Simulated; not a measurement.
The numbers below are computed, except where a source is named.
Species: Li. Configuration: 1s1 2s2 (not the ground configuration).

Code: a radial shooting solver on a logarithmic mesh with Libxc functionals. Model: Dirac Kohn-Sham, LDA (Slater exchange, VWN5 correlation), spin-unpolarised, spherical densities, finite nucleus; Fermi nuclear charge, rms radius 2.444 fm.

Energy parts (eV):
part                    energy
total                 -140.812
kinetic                138.788
electron-nucleus      -315.814
Hartree                 65.288
exchange-correlation   -29.075

Orbitals (lengths in bohr, moments of r in powers of bohr; <r^-3> diverges for s and p1/2; r(max) is where P^2 peaks; r(90%) holds 90 % of the orbital's charge):
1s1/2: occ. 1; eigenvalue (eV) -74.4015; r(max) 0.3426; r(90%) 0.946; small-component weight 1.10e-04
2s1/2: occ. 2; eigenvalue (eV) -5.0644; r(max) 2.314; r(90%) 4.57; small-component weight 1.27e-05
2p1/2: occ. 0; eigenvalue (eV) -2.7994; r(max) 2.198; r(90%) 5.04; small-component weight 1.05e-05
2p3/2: occ. 0; eigenvalue (eV) -2.7986; r(max) 2.198; r(90%) 5.04; <r^-3> 0.2945; small-component weight 1.05e-05

The highest occupied level is 2s1/2 at -5.064 eV. The electron density at the nucleus is 8.866 e/bohr^3. Summed over all electrons, <r^2> = 20.45 bohr^2, which gives a Langevin (diamagnetic) susceptibility term of -16.2 x 10^-6 cm^3/mol. The density falls to 0.001 e/bohr^3 at r = 4.36 bohr.

Time and hardware: the run behind this needed 0.05 s of wall time on one thread (processor not recorded).
